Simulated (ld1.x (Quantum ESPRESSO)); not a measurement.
## An odd input for ld1.x (Quantum ESPRESSO) 7.5 (Np)

Command:

```bash
ld1.x < Np.in > Np.out
```

Input:

```
&input
   title='Np', zed=93., rel=2, dft='PW91', iswitch=3,
   config='[Rn] 5f4 6d1 7s2 7p0', rel_dist='average',
   nld=7, rlderiv=4.35, eminld=-6.0, emaxld=5.0, deld=0.02
 /
 &inputp
   pseudotype=2, tm=.false., lloc=0,
   nlcc=.true., new_core_ps=.true., rcore=1.65,
   file_pseudopw='Np.UPF', file_wfcaegen='ae.wfc', file_wfcncgen='nc.wfc', file_beta='beta', file_chi='chi'
 /
4
6P  2  1   6.00   0.00  2.60  2.60  0.0
6D  3  2   1.00   0.00  4.00  4.00  0.0
5F  4  3   4.00   0.00  1.65  1.65  0.0
6S  1  0   2.00   0.00  0.30  0.30  0.0
 &test
   configts(1)='5f4 6s2 6p6 6d1 7s2 7p0'
 /
```

Output (end):

```

      Wfc   6P  rcut= 2.631  Estimated cut-off energy=       26.46 Ry
      This function has    0 nodes for 0 < r <    2.631

      Wfc   6D  rcut= 4.024  Estimated cut-off energy=       14.53 Ry
      This function has    0 nodes for 0 < r <    4.024

      Wfc   6D  rcut= 4.024  Estimated cut-off energy=       14.48 Ry
      This function has    0 nodes for 0 < r <    4.024

      Wfc   5F  rcut= 1.636  Estimated cut-off energy=      110.68 Ry
      This function has    0 nodes for 0 < r <    1.636

      Wfc   5F  rcut= 1.636  Estimated cut-off energy=      110.56 Ry
      This function has    0 nodes for 0 < r <    1.636

       Warning: n=1, l=0 expected 0 nodes, found 2
       Setting wfc to zero for this iteration
       (This warning will only be printed once per wavefunction)

       Warning: n=2, l=0 expected 1 nodes, found 3
       Setting wfc to zero for this iteration
       (This warning will only be printed once per wavefunction)

     ------------------- End of pseudopotential generation -------------------

 classical turning point too close to mesh           7           0          -1
 classical turning point too close to mesh           7           1           1
 classical turning point too close to mesh           7           1          -2
     Computing logarithmic derivative in   4.36523
     Message from routine compute phi:
     negative determinant

      ld=  -0.793418 f2ae  1.144081 faenor  0.662966
     Message from routine compute phi:
     negative determinant

      ld=  -0.109713 f2ae -0.159406 faenor  0.472959

 %%%%%%%%%%%%%%%%%%%%%%%%%%%%%%%%%%%%%%%%%%%%%%%%%%%%%%%%%%%%%%%%%%%%%%%%%%%%%%
     Error in routine run_pseudo (1):
     Errors in PS-KS equation
 %%%%%%%%%%%%%%%%%%%%%%%%%%%%%%%%%%%%%%%%%%%%%%%%%%%%%%%%%%%%%%%%%%%%%%%%%%%%%%

     stopping ...
```

Question: This input was made by a single change from one that runs to its end. What was changed?

Answer: The change: radius of 6S set to 0.30 bohr. The program stops in the test that follows the generation: "run_pseudo: Errors in PS-KS equation".

Of two timed runs behind this (1 unconverged or failed), the shorter lasted 1 s of wall time and the longer 11 s, on one thread (processor not recorded).
